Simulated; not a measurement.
Coulomb parameter of the 6d shell of the hassium ion Hs+ in the model configuration [Rn] 5f14 6d6 7s1, as a second difference U = [E(n + 0.25) + E(n - 0.25) - 2 E(n)] / (0.25)^2 with all orbitals relaxed. "Bare": the charge of the atom changes with n. "Screened": the 7s shell takes up the change at fixed total charge, which measures U(6d,6d) + U(7s,7s) - 2 U(6d,7s). Calculated with a radial shooting solver on a logarithmic mesh with Libxc functionals: scalar-relativistic Kohn-Sham, BLYP, spin-unpolarised, spherical densities, point nucleus.

case	configuration	E - E(n) (eV)
start	[Rn] 5f14 6d6 7s1	0.000
bare +0.25	[Rn] 5f14 6d6.25 7s1	-2.936
bare -0.25	[Rn] 5f14 6d5.75 7s1	3.521
screened +0.25	[Rn] 5f14 6d6.25 7s0.75	0.551
screened -0.25	[Rn] 5f14 6d5.75 7s1.25	-0.526

U(bare) = 9.363 eV, U(screened by 7s) = 0.395 eV, against the Slater integral F0(6d,6d) = 12.315 eV with frozen orbitals.

Time and hardware: 5 timed runs behind this needed 0.23 to 0.24 s of wall time each (median 0.23 s), on one thread (processor not recorded).
